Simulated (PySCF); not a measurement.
Gas-phase reaction: 2 CH3SiH + 2 CH2FCF3 → 2 CH3SiF3 + CH2CF2 + C2H4

Method: PySCF energies (xtb for GFN2) plus ideal-gas RRHO corrections (1 bar). † marks an energy on the PBE0/def2-TZVP geometry and frequencies; other levels use their own. CCSD(T) freezes the core. 6-31G* has spherical d functions here. All species are closed-shell singlets. CH3SiH: computed as isolated molecules; such fragments, hydroxides, amides, oligomers or adducts are transient or little studied in the gas. CCSD(T) isn't extrapolated to the basis-set limit; its ΔH°(298 K) is -1227.3 kJ in def2-SVP and -1413.2 kJ in def2-TZVPP. The harmonic model lacks anharmonicity and excited electronic states, which grow with temperature; levels with a mode under 35 cm⁻¹ are left out. Internal rotation in CH3SiH, CH2FCF3, CH3SiF3 is treated as a harmonic vibration of one conformer, which makes the entropy rough.

ΔH° and ΔS° at 298 K: CCSD(T)/def2-TZVPP† -1413 kJ, -40 J/K; GFN2-xTB -1132 kJ, -15 J/K; HF/6-31G* -1320 kJ, -33 J/K; HF/def2-TZVP† -1429 kJ, -40 J/K; M06-2X/def2-TZVP† -1415 kJ, -40 J/K; PBE/def2-SVP -1173 kJ, -38 J/K.

### Question
With the heat capacities included, give log10 K (1 bar) at 500, 600, 1400, 1800, 2000 K from CCSD(T)/def2-TZVPP†, GFN2-xTB, HF/6-31G*, HF/def2-TZVP†, M06-2X/def2-TZVP†, PBE/def2-SVP.

### Answer
```csv
T (K),CCSD(T)/def2-TZVPP†,GFN2-xTB,HF/6-31G*,HF/def2-TZVP†,M06-2X/def2-TZVP†,PBE/def2-SVP
500,145.5,117.5,136.2,147.2,145.8,120.6
600,120.9,97.8,113.2,122.4,121.1,100.2
1400,50.6,41.4,47.6,51.2,50.7,41.8
1800,38.9,32.0,36.7,39.3,38.9,32.1
2000,34.8,28.7,32.8,35.2,34.8,28.7
```
